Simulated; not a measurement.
Reactions of FH2In, SMILES `[F][InH2]`.

Computed with an electronic-structure code on PBE0-D4/def2-TZVP structures; ΔE is electronic, products minus reactants. CCSD(T)/CBS adds triple-zeta CCSD(T) − MP2 to the extrapolated MP2 energy (def2 sets, frozen cores). This one scheme is used for every species, atoms too. Functionals use def2-TZVPP. B3LYP here is the variant with VWN-RPA as its local correlation; programs differ in this. No spin–orbit coupling; open shells (•) take unrestricted orbitals. Elements past krypton have def2 core potentials. For As, I, In outer-core shells are correlated without core-valence functions, so the limit isn't a true one: a few kJ/mol of doubt a bond, and 10 to 20 or more in all where bonds break to atoms. Scalar relativity is left out up to krypton. One conformer a species, not always the lowest. Close contacts that the SMILES don't draw, and that count in the energies: In···N 2.39 Å in `N[SiH2][NH][InH2]`.

| reaction | B3LYP-D4 (kJ/mol) |
| --- | --- |
| `[F][InH2]` + `OC(S)S` → `[F][InH][SH]` + `OCS` | -130 |
| `[F][InH2]` + arsine → `[AsH2][InH2]` + H–F | 9 |
| `[F][InH2]` + `N[SiH2]N[SiH2]Cl` → `N[SiH2][NH][InH2]` + `F[SiH2]Cl` | -27 |
| `[F][InH2]` + disilane → `[SiH3][SiH2][InH2]` + H–F | 47 |
| `[F][InH2]` → H• + `[F][InH]`• | 294 |
| `[F][InH2]` + `O[SiH](O)S[SiH](O)Cl` → `[OH][InH][F]` + `O[SiH](O)S[SiH2]Cl` | 88 |
| `[F][InH2]` + `FCCCOCF` → `F[CH2][InH][F]` + `CCOCF` | 6 |
| `[F][InH2]` + `CC(C)F` → `[F][InH][F]` + propane | -112 |
| `[F][InH2]` + `CB(Cl)CF` → `C[B](Cl)[InH2]` + difluoromethane | 148 |
| `[F][InH2]` + `Cl[SiH2]CI` → `[F][InH][CH2]I` + `[SiH3]Cl` | 19 |

Task: Give the CCSD(T)/CBS values in the same order. (An estimate is asked.)

Result: the program gave: -135, -1, -50, 38, 312, 79, 7, -121, 147, 9 kJ/mol.

Largest T1 diagnostic: 0.021, for `[F][InH]`•.

Wall times of runs on species here (2 to 15 atoms): PBE0-D4/def2-TZVPP single point (28 runs), 0.15 to 15 s each on 2 to 4 threads, plus one NVIDIA H100 GPU for 2 of the runs; PBE0-D4/def2-TZVP vibrational analysis (23 runs), 1.2 s to 4.5 min each on 2 to 4 threads, plus one NVIDIA H100 GPU for 2 of the runs. They ran on various AMD EPYC, Arm Neoverse and Intel Xeon processors (where recorded). Some hosts and some GPUs were shared, so the times are rough. The program was a development build.
